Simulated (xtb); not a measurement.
The aim was a calculation of H$_{2}$ISi, charge +1, singlet, geometry from GFN2-xTB (a state made from the parent by changing its charge) with GFN2-xTB with ALPB(water) run with xtb.

The xtb input:
```
$ xtb mol.xyz --gfn 2 --chrg 1 --uhf 0 --alpb water --json

# file mol.xyz
3

Si   -1.82000623    0.04632075   -0.02382735
I     0.57599065   -0.01465946    0.00754081
H    -2.49146625    1.33625566   -0.02296859
```

Output, abridged:

```
   ID    Z sym.   atoms
    1   14 Si     1
    2   53 I      2
    3    1 H      3

           -------------------------------------------------
          |                Calculation Setup                |
           -------------------------------------------------

           -------------------------------------------------
          |                 G F N 2 - x T B                 |
           -------------------------------------------------

      * Solvation model:               ALPB
        Solvent                        water
        Parameter file                 internal GFN2-xTB/ALPB
        Dielectric constant                8.0200E+01
        Reference state                gsolv [1 M gas/solution]
        Free energy shift                  1.0808E-03 Eh       6.7819E-01 kcal/mol
        Temperature                        2.9815E+02 K
        Density                            1.0000E+00 kg/L
        Solvent mass                       1.8000E+01 g/mol
        Interaction kernel             P16
        Born radius scaling (c1)           1.4744E+00
        Born radii integrator          GBOBC
        Born offset                        0.0000E+00 a0       0.0000E+00 AA
        H-bond correction              true
        Ion screening                  false
        Surface tension                    1.0000E-05 Eh       1.5569E+01 dyn/cm
        Grid points                               230 per atom

          ...................................................
          :                      SETUP                      :
          :.................................................:
          :  # basis functions                  21          :
          :  # atomic orbitals                  19          :
          :  # shells                            7          :
          :  # electrons                        11          :
          :  max. iterations                   250          :
          :  Hamiltonian                  GFN2-xTB          :
          :  restarted?                      false          :
          :  GBSA solvation                   true          :
          :  PC potential                    false          :
          :  electronic temp.          300.0000000     K    :
          :  accuracy                    1.0000000          :
          :  -> integral cutoff          0.2500000E+02      :
          :  -> integral neglect         0.1000000E-07      :
          :  -> SCF convergence          0.1000000E-05 Eh   :
[...]
         :: total energy              -5.636566711812 Eh    ::
[...]
        14                         -0.0754224              -2.0523
        15                         -0.0752768              -2.0484
        16                          0.0059755               0.1626
        17                          0.0182681               0.4971
       ...                                ...                  ...
        19                          0.9418602              25.6293
      -------------------------------------------------------------
                  HL-Gap            0.0602455 Eh            1.6394 eV
             Fermi-level           -0.4464907 Eh          -12.1496 eV

     #   Z          covCN         q      C6AA      α(0)
     1  14 Si       1.789     0.630   173.952    28.029
     2  53 I        0.868     0.163   360.067    32.757
     3   1 H        0.921     0.207     1.063     1.613

 Mol. C6AA /au·bohr⁶  :       1089.454203
 Mol. C8AA /au·bohr⁸  :      87251.395912
 Mol. α(0) /au        :         62.398971

Wiberg/Mayer (AO) data.
largest (>0.10) Wiberg bond orders for each atom

 ---------------------------------------------------------------------------
     #   Z sym  total        # sym  WBO       # sym  WBO       # sym  WBO
 ---------------------------------------------------------------------------
     1  14 Si   2.538 --     2 I    1.704     3 H    0.834
     2  53 I    1.812 --     1 Si   1.704     3 H    0.108
     3   1 H    0.942 --     1 Si   0.834     2 I    0.108
 ---------------------------------------------------------------------------

Topologies differ in total number of bonds
Writing topology from bond orders to xtbtopo.mol

molecular dipole:
                 x           y           z       tot (Debye)
 q only:       -2.965       0.574      -0.035
   full:       -3.453       0.648      -0.041       8.929
molecular quadrupole (traceless):
                xx          xy          yy          xz          yz          zz
 q only:       11.575      -3.987      -4.794       0.214      -0.038      -6.781
  q+dip:       12.508      -5.058      -4.624       0.233      -0.042      -7.885
   full:       10.947      -4.323      -5.481       0.185      -0.058      -5.467

           -------------------------------------------------
          | TOTAL ENERGY               -5.636566711812 Eh   |
          | GRADIENT NORM               0.016285096196 Eh/α |
          | HOMO-LUMO GAP               1.639362695031 eV   |
           -------------------------------------------------

normal termination of xtb
```

Task: Diagnose this run.

Result: The line of atom 4 (H) was lost. The run ends without an error, but with the wrong result: -5.63657 Eh against -6.20701 Eh for the correct input (358.0 kcal/mol). Signs: 11 electrons, an odd count that cannot form a singlet (the highest occupied orbital holds one electron); gap 1.64 eV in place of 3.20 eV; gradient norm 0.016 Eh/bohr in place of 0.009 Eh/bohr. Mend: put the missing hydrogen line back.
```diff
 # file mol.xyz
-3
+4
 
 Si   -1.82000623    0.04632075   -0.02382735
 I     0.57599065   -0.01465946    0.00754081
 H    -2.49146625    1.33625566   -0.02296859
+H     -2.55595083    -1.20779449    -0.04311171
```
